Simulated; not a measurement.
Question: Name a neutral molecule of C, Cl, S, Si and H with LUMO energy (ωB97M-V/def2-TZVPP) between 0.85 and 1.15 eV and HOMO energy (B3LYP/def2-TZVPP) between -7.80 and -7.50 eV (PBE0-D4/def2-TZVP geometry).

Answer: `C=C[SiH2]S[SiH](Cl)Cl` (1.04 eV, -7.56 eV); `C=C[SiH](Cl)S[SiH2]Cl` (0.87 eV, -7.68 eV). Other molecules can fit too; these were computed, each in one conformer that needn't be the lowest.

B3LYP here is the variant with VWN-RPA as its local correlation; programs differ in this.

Wall-clock times of runs on species here: PBE0-D4/def2-TZVP relaxation (2 runs), 24 to 27 s each. They ran on one NVIDIA H100 GPU, with 2 threads of AMD EPYC 7R13. Shared hosts and GPUs; development build.
